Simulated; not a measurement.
**Ligand exchange: GeH3(CH3) + C3H7I → GeH3I + C4H10**

Gas-phase species: GeH3(CH3) (methyl germane), singlet; C3H7I (2-iodopropane) `CC(C)I`, singlet; GeH3I `[GeH3][I]`, singlet; C4H10 (isobutane) `CC(C)C`, singlet. The partners trade CH3 for I: Ge–CH3 and C–I bonds give way to Ge–I and C–CH3.

Shapes, held fixed at every level: PBE0-D4/def2-TZVP. Programs: an electronic-structure code. The zero-point and thermal change to 298 K, harmonic and unscaled (PBE0-D4/def2-TZVP), is +4.6 kJ/mol.

(1) Estimate ΔH(298 K) of this reaction.

Answers

(1) The highest level, CCSD(T)/def2-TZVPP, gives ΔH(298 K) = -80.4 kJ/mol; the levels span -106.6 to -80.4. The column of differences is taken from that level and isn't an error. No measured value is set beside it here. For atoms past krypton def2 sets carry core potentials with scalar relativity. Relativity is left out for Ge. Outer-core shells of Ge, I are correlated, in sets that cover them unevenly. CCSD(T)/def2-TZVPP lies outside the range of the other correlated levels here, so it shouldn't be taken on trust.

```csv
level,kind,ΔH(298 K) (kJ/mol),less CCSD(T)/def2-TZVPP
HF/def2-TZVPP,Hartree–Fock,-106.6,-26.2
r2SCAN-D4/def2-TZVPP,meta-GGA,-86.9,-6.5
B3LYP-D4/def2-TZVPP,global hybrid,-86.1,-5.7
wB97X-V/def2-TZVPP,range-separated hybrid,-90.5,-10.1
B2PLYP/def2-TZVPP,double hybrid,-85.7,-5.3
MP2/def2-SVP,perturbation theory,-100.4,-20.0
CCSD/def2-SVP,coupled cluster or CI,-104.3,-23.9
CCSD(T)/def2-TZVPP,coupled cluster or CI,-80.4,0.0
```

Time and hardware: 28 timed runs behind this (inputs of 5 to 14 atoms) needed 1.2 s to 2.6 min of wall time each (median 4.2 s), on 2 to 4 threads of various Arm Neoverse and Intel Xeon processors (where recorded). Among them: CCSD(T)/def2-SVP single point (4 runs), 1.9 to 5.5 s each; PBE0-D4/def2-TZVP vibrational analysis (4 runs), 13 s to 2 min each. The times give a sense of scale, and aren't a controlled comparison. Some hosts were shared with other jobs. The program was a development build.
